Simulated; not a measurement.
Reaction (ligand exchange at a Zn–O bond): `[SiH3][O][Zn][Cl]` + CH₃OH → `C[O][Zn][Cl]` + `O[SiH3]`

Isolated molecules relaxed with PBE0-D4/def2-TZVP; ΔE leaves out vibrations. CCSD(T)/CBS adds triple-zeta CCSD(T) − MP2 to the extrapolated MP2 energy (def2 sets, frozen cores). This one scheme is used for every species. Functionals use def2-TZVPP. HSE06 is defined as in plane-wave codes. Scalar relativity is left out up to krypton. One conformer a species, not always the lowest.

`[SiH3][O][Zn][Cl]`:

Cartesian coordinates in Å:
```
Si 1.105 0.440 0.246
O -0.071 -0.669 0.070
Zn -1.754 -0.896 -0.365
Cl -3.739 -1.251 -0.866
H 0.736 1.462 1.268
H 1.371 1.155 -1.034
H 2.352 -0.241 0.681
```

CH₃OH:

Cartesian coordinates in Å:
```
C 0.087 -0.071 -0.338
O 0.290 0.092 1.047
H 1.047 -0.355 -0.770
H -0.245 0.854 -0.824
H -0.636 -0.865 -0.564
H -0.543 0.345 1.449
```

`C[O][Zn][Cl]`:

Cartesian coordinates in Å:
```
C 0.962 -0.476 -0.299
O -0.115 -0.491 0.599
Zn -1.494 0.608 0.599
Cl -3.181 1.824 0.729
H 1.647 -1.285 -0.026
H 0.651 -0.643 -1.338
H 1.530 0.463 -0.264
```

`O[SiH3]`:

```xyz
6

O     0.567    0.304    1.109
Si   -0.084   -0.237   -0.305
H     0.336    1.187    1.399
H    -1.572   -0.269   -0.249
H     0.442   -1.607   -0.497
H     0.311    0.622   -1.456
```

**Question.** Is it downhill or uphill in electronic energy at CCSD(T)/CBS, and by how much? (Best estimate.)

**Answer.** Computed: Uphill: ΔE = +0.34 eV.

**Question.** What do these levels give: revPBE-D4, r2SCAN-D4, CAM-B3LYP-D4, PBE, BLYP, r2SCANh, r2SCAN0, HSE06, CAM-B3LYP, LC-ωPBE, HF/def2-SVP, MP2/def2-TZVPP? (Estimate.)

**Answer.** Computed: revPBE-D4 0.24, r2SCAN-D4 0.28, CAM-B3LYP-D4 0.31, PBE 0.23, BLYP 0.23, r2SCANh 0.30, r2SCAN0 0.32, HSE06 0.29, CAM-B3LYP 0.30, LC-ωPBE 0.31, HF/def2-SVP 0.46, MP2/def2-TZVPP 0.33 eV.

**Question.** What do rigid-rotor, harmonic-oscillator terms from PBE0-D4/def2-TZVP frequencies (298.15 K, 1 bar) make of the CCSD(T)/CBS value? (Estimate.)

**Answer.** The program gave: ΔZPE = -0.02 eV, ΔH = +0.31 eV, ΔS = -9 J/(mol·K), ΔG = +0.34 eV. Modes under 50 cm⁻¹ make the entropy rough.

Largest T1 diagnostic among the species: 0.015.

Leaving LDA and LC-ωPBE aside and taking each functional with its dispersion term where it has one, the values, not all of them listed here, spread over 0.12 eV, from revPBE-D4 to BHLYP-D4. At CCSD(T), def2-SVP lies +0.07 eV from the extrapolated value and def2-TZVPP +0.00 eV.

Wall-clock times of runs on species here (6 to 7 atoms): CCSD(T)/def2-SVP single point (2 runs), 0.4 to 0.55 s each on 2 threads; PBE-D4/def2-TZVPP single point (4 runs), 1.1 to 2.2 s each on 2 to 4 threads; CAM-B3LYP-D4/def2-TZVPP single point (4 runs), 1.1 to 3.4 s each on 2 to 4 threads; B3LYP-D4/def2-TZVPP single point (4 runs), 1.2 to 4.8 s each on 2 to 4 threads; CCSD(T)/def2-TZVPP single point (2 runs), 5.5 to 6.5 s each on 2 threads; PBE0-D4/def2-TZVP vibrational analysis (4 runs), 22 to 87 s each on 2 to 4 threads. They ran on AMD EPYC 7R43 or Arm Neoverse V1 (where recorded). Some hosts were shared, so the times are rough. The program was a development build.
